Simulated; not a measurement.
```yaml
crystal:
  periodic: [false, false, false]
  atoms:
    - {symbol: O, position_ang: [2.270740, -1.960428, 0.567119]}
    - {symbol: S, position_ang: [1.498344, -1.153651, -0.360197]}
    - {symbol: O, position_ang: [1.889083, -0.916540, -1.744167]}
    - {symbol: N, position_ang: [-0.021861, -1.823055, -0.422264]}
    - {symbol: S, position_ang: [-1.520578, -1.104166, -0.417744]}
    - {symbol: O, position_ang: [-2.353761, -1.884620, 0.478966]}
    - {symbol: O, position_ang: [-1.850325, -0.855249, -1.815443]}
    - {symbol: C, position_ang: [-1.299675, 0.584538, 0.401862]}
    - {symbol: F, position_ang: [-2.320244, 1.339031, -0.003693]}
    - {symbol: F, position_ang: [-1.356094, 0.406814, 1.721954]}
    - {symbol: C, position_ang: [0.020783, 1.283898, 0.014481]}
    - {symbol: F, position_ang: [0.048474, 1.419208, -1.321829]}
    - {symbol: F, position_ang: [0.029671, 2.496749, 0.591362]}
    - {symbol: C, position_ang: [1.301914, 0.541913, 0.451452]}
    - {symbol: F, position_ang: [2.361362, 1.262305, 0.085530]}
    - {symbol: F, position_ang: [1.302158, 0.363253, 1.772621]}
basis:
  gaussian: {orbitals: def2-TZVPD, initial_orbitals: start.molden}
magnetization: {spin_polarized: true, initial_magnetization: 1}
hamiltonian: {xc: pbe0, dispersion: d4}
scf: {omitted_lower_state_checks: [starts]}
output: {orbitals: {seedname: orbitals}}
```

The file start.molden holds the orbitals of an earlier run on this structure, at another level or in another basis.

```sh
$ dft run in.yaml --threads 6 --pin off --events-out ev --progress --plain --max-ram 7833MiB
```

(1) Does this run fit into the memory that it is given?

Answers

(1) No. It has 640 basis functions, and the program plans for 16 GiB where 8 GiB are given.

Timing: the PBE0-D4/def2-TZVPD single point behind this (16 atoms in its input) lasted 1.6 s of wall time on 6 threads of Intel Xeon 6975P-C. The host was shared with other jobs. The program was a development build.
